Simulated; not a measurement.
Geometry optimisation, DFT PBE-D3(BJ), scalar-relativistic, plane waves, PAW.

input.yaml

```yaml
crystal:
  lattice:
    - [7.53, 0.0, 0.0]
    - [-3.765, 6.521171, 0.0]
    - [0.0, 0.0, 13.0]
  atoms:
    - { symbol: B, position: [0.0, 0.0, 0.0769231] }
    - { symbol: "N", position: [0.2222222, 0.1111111, 0.0769231] }
    - { symbol: B, position: [0.0, 0.3333333, 0.0769231] }
    - { symbol: "N", position: [0.2222222, 0.4444444, 0.0769231] }
    - { symbol: B, position: [0.0, 0.6666667, 0.0769231] }
    - { symbol: "N", position: [0.2222222, 0.7777778, 0.0769231] }
    - { symbol: B, position: [0.3333333, 0.0, 0.0769231] }
    - { symbol: "N", position: [0.5555556, 0.1111111, 0.0769231] }
    - { symbol: B, position: [0.3333333, 0.3333333, 0.0769231] }
    - { symbol: "N", position: [0.5555556, 0.4444444, 0.0769231] }
    - { symbol: B, position: [0.3333333, 0.6666667, 0.0769231] }
    - { symbol: "N", position: [0.5555556, 0.7777778, 0.0769231] }
    - { symbol: B, position: [0.6666667, 0.0, 0.0769231] }
    - { symbol: "N", position: [0.8888889, 0.1111111, 0.0769231] }
    - { symbol: B, position: [0.6666667, 0.3333333, 0.0769231] }
    - { symbol: "N", position: [0.8888889, 0.4444444, 0.0769231] }
    - { symbol: B, position: [0.6666667, 0.6666667, 0.0769231] }
    - { symbol: "N", position: [0.8888889, 0.7777778, 0.0769231] }
    - { symbol: Cl, position: [0.8179422, 0.862192, 0.2607692] }
    - { symbol: H, position: [0.9791671, 1.0196244, 0.2953846] }
basis:
  ecutwfc: 420.0
kpoints:
  mp_grid: { grid: [2, 2, 1] }
hamiltonian:
  xc: pbe
  dispersion: d3bj
scf:
  occupations: { method: gaussian, width: 0.05 }
  lower_state_search: "off"
relax:
  f_tol: 0.03
  max_steps: 60
  adjacent_minimum: "off"
```

Command:

```bash
$ dft run input.yaml --threads 1 --pin off --max-ram 3072MiB --backend cpu --events-out ev --progress --plain --runs-dir out
```

Problem. Where does it end, and by what steps?

Solution. It converged. The force dipped under the threshold on the way, but the program's further checks kept it going. Limits of this set-up: slab without dipole correction. After 31 steps the energy has fallen by 0.946 eV; Cl19 moved furthest, 1.83 Å.

```csv
step,energy less start (eV),largest force component (eV/Å),accepted
0,0.0000,2.571,yes
2,-0.7018,0.686,yes
4,-0.8568,0.147,yes
6,-0.8801,0.087,yes
8,-0.8806,0.129,yes
10,-0.8814,0.106,yes
12,-0.8823,0.087,yes
14,-0.8850,0.032,yes
16,-0.8917,0.112,yes
18,-0.9125,0.074,yes
20,-0.9284,0.436,yes
22,-0.9373,0.029,yes
24,-0.9412,0.345,yes
26,-0.9454,0.057,yes
28,-0.9459,0.007,yes
30,-0.9460,0.024,yes
31,-0.9460,0.024,yes
```

```xyz
20
Lattice="7.5300 0.0000 0.0000 -3.7650 6.5212 0.0000 0.0000 0.0000 13.0000" Properties=species:S:1:pos:R:3
B 0.077 -0.111 0.984
N 1.326 0.617 0.976
B -1.184 2.073 0.984
N 0.071 2.791 0.976
B -2.438 4.241 0.976
N -1.184 4.965 0.975
B 2.581 -0.108 0.977
N 3.836 0.617 0.977
B 1.327 2.067 0.980
N 2.581 2.791 0.979
B 0.070 4.241 0.977
N 1.326 4.965 0.977
B 5.085 -0.110 0.985
N 6.346 0.618 1.022
B 3.836 2.067 0.980
N 5.091 2.791 0.976
B 2.581 4.240 0.980
N 3.836 4.965 0.976
Cl 2.582 7.080 4.439
H 2.585 7.119 3.136
```

Whether the end is a true minimum wasn't checked by a vibrational analysis.

Time of the run: 120 s on 1 thread of AMD EPYC 9R14 (Zen 4) (shared host), peak memory 0.85 GiB.
